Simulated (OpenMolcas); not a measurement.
An OpenMolcas run meant for neutral francium (ANO-RCC-VQZP, DKH4; inactive shells 1s 2s 2p 3s 3p 3d 4s 4p 4d 4f 5s 5p 5d 6s 6p; intended active space 1 electron in 8 orbitals (7s 7p 8s 8p)). One step of its input:

```
&CASPT2
Multistate=1 1
Frozen=20 19
IPEA=3.0
Imaginary=0.1
MaxIter=60
WThr=0.0 0.3 0.05
PrWF=0.5
NoMix
```

The run finished. Its levels beside those of a sound run (SS-CASPT2, IPEA 0.25 Eh, imaginary shift 0.1 Eh (closed shells correlated: 6s 6p)), in cm⁻¹ above each run's lowest level:

```tsv
Level	This run	Usual run
7s ²S_1/2	0.0	0.0
7p ²P°_1/2	11464	12312
7p ²P°_3/2	12324	13172
```

Task: Which setting is unsound, and how much does it matter here?

Result: The IPEA shift is far above its usual 0.25 hartree. Against the sound run the excited levels shown move by 850 cm-1 on average and by 850 cm-1 at most.

With one active electron outside closed inactive shells, the extra shells (8p 8s) add no correlation to the reference. ANO sets are built for ground and valence states and can reach diffuse excited orbitals poorly. With one active electron, CASPT2 adds the correlation within the correlated inactive shells and between them and that electron, and leaves the splitting within a term as the reference gives it. Levels of configurations outside the active space are missing.

° marks odd parity.

Run times: of two timed runs behind this, the shorter needed 3 s of wall time and the longer 3.3 s, on one thread (processor not recorded). Launch command: `OMP_NUM_THREADS=1 MOLCAS_MEM=2252 MOLCAS_PROJECT=a pymolcas a.inp > a.log`.
